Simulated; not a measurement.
Species: Se V. Configuration: [Ar] 3d10 4s2 (the NIST ground configuration).

All-electron calculation, scalar-relativistic Kohn-Sham, exchange-only LDA, spin-polarised, spherical densities, finite nucleus; Fermi nuclear charge, rms radius 4.14 fm. Program: a radial shooting solver on a logarithmic mesh with Libxc functionals.

Energy parts (eV):
| part | energy |
|---|---|
| total | -65852.526 |
| kinetic | 67235.157 |
| electron-nucleus | -157449.324 |
| Hartree | 26544.863 |
| exchange | -2183.221 |

Orbitals (lengths in bohr, moments of r in powers of bohr; r(max) is where P^2 peaks):
\begin{tabular}{lrrrr}
orbital & occ. & eigenvalue (eV) & <r^4> & r(max) \\ \hline
1s & 2 & -12533.43 & 0.00001771 & 0.02884 \\
2s & 2 & -1654.350 & 0.003566 & 0.1647 \\
2p & 6 & -1462.661 & 0.002588 & 0.1317 \\
3s & 2 & -262.0541 & 0.2310 & 0.5027 \\
3p & 6 & -202.0726 & 0.2832 & 0.5002 \\
3d & 10 & -102.5940 & 0.5141 & 0.4506 \\
4s & 2 & -60.6935 & 12.19 & 1.422 \\
4p & 0 & -47.1147 & 20.28 & 1.589 \\
4d & 0 & -28.3072 & 66.83 & 2.107 \\
4f & 0 & -15.6690 & 352.9 & 3.153 \\
5s & 0 & -25.1304 & 228.5 & 3.250 \\
\end{tabular}

The highest occupied level is 4s at -60.693 eV. The electron density at the nucleus is 4.01e+04 e/bohr^3 (large components only).

Cost: the run behind this took 2.8 s of wall time on one thread (processor not recorded).
